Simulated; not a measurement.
Z-matrix (Å, degrees):
```
Ge
H 1 1.5638
Ge 1 2.4576 2 108.67
Ge 3 2.4551 1 109.59 2 -60.75
H 4 1.5580 3 109.24 1 179.72
H 4 1.5580 5 107.76 3 118.56
Ge 4 2.4489 5 110.14 6 120.15
H 7 1.5630 4 109.76 5 -59.35
Ge 7 2.4489 8 109.76 4 -120.01
H 9 1.5580 7 110.14 8 59.35
H 9 1.5580 10 107.76 7 120.15
Ge 7 2.4489 8 109.75 4 120.00
H 12 1.5580 7 110.13 8 -59.35
H 12 1.5580 13 107.76 7 -120.15
Ge 3 2.4551 4 110.56 5 58.81
H 15 1.5580 3 109.24 4 58.81
H 15 1.5580 16 107.76 3 118.56
Ge 15 2.4489 16 110.14 17 120.15
H 18 1.5630 15 109.76 16 -59.35
Ge 18 2.4489 19 109.76 15 -120.01
H 20 1.5580 18 110.14 19 59.35
H 20 1.5580 21 107.76 18 120.15
Ge 18 2.4489 19 109.75 20 -120.00
H 23 1.5580 18 110.13 19 -59.35
H 23 1.5580 24 107.76 18 -120.15
Ge 20 2.4551 21 109.24 22 118.56
Ge 26 2.4551 20 110.56 21 -58.81
H 27 1.5580 26 109.24 20 -58.81
H 27 1.5580 28 107.76 26 -118.56
Ge 27 2.4489 28 110.14 29 -120.15
H 30 1.5630 27 109.76 28 59.35
Ge 30 2.4489 31 109.76 27 120.01
H 32 1.5580 30 110.14 31 -59.35
H 32 1.5580 33 107.76 30 -120.15
Ge 30 2.4489 31 109.75 27 -120.00
H 35 1.5580 30 110.13 31 -59.35
H 35 1.5580 36 107.76 30 -120.15
Ge 32 2.4551 33 109.24 34 -118.56
Ge 38 2.4551 32 110.56 33 58.81
H 39 1.5580 38 109.24 32 58.81
H 39 1.5580 40 107.76 38 118.56
Ge 39 2.4489 40 110.14 41 120.15
H 42 1.5630 39 109.76 40 -59.35
Ge 42 2.4489 43 109.76 39 -120.01
H 44 1.5580 42 110.14 43 59.35
H 44 1.5580 45 107.76 42 120.15
Ge 42 2.4489 43 109.75 44 -120.00
H 47 1.5580 42 110.13 43 59.35
H 47 1.5580 48 107.76 42 120.15
Ge 44 2.4551 45 109.24 46 118.56
Ge 35 2.4552 36 109.23 37 -118.56
Ge 47 2.4552 48 109.23 49 118.56
Ge 26 2.4576 20 109.59 21 -179.72
H 53 1.5638 26 108.67 20 60.75
Ge 50 2.4576 44 109.59 45 62.10
H 55 1.5638 50 108.67 44 -60.74
Ge 50 2.4576 44 109.59 45 -179.72
H 57 1.5638 50 108.67 44 60.75
```
Charge 0, multiplicity 1.

**Question.** Predict the dipole moment, HOMO–LUMO gap, LUMO, vertical ionisation energy (Delta-SCF) and HOMO from PBE-D3(BJ)/def2-SVP run with an electronic-structure code.

**Answer.** 
The dipole moment comes out as 0.00 D, the HOMO–LUMO gap is 3.93 eV and the LUMO comes out as -1.95 eV. The vertical ionisation energy (Delta-SCF) comes out as 7.18 eV and the HOMO is -5.88 eV.
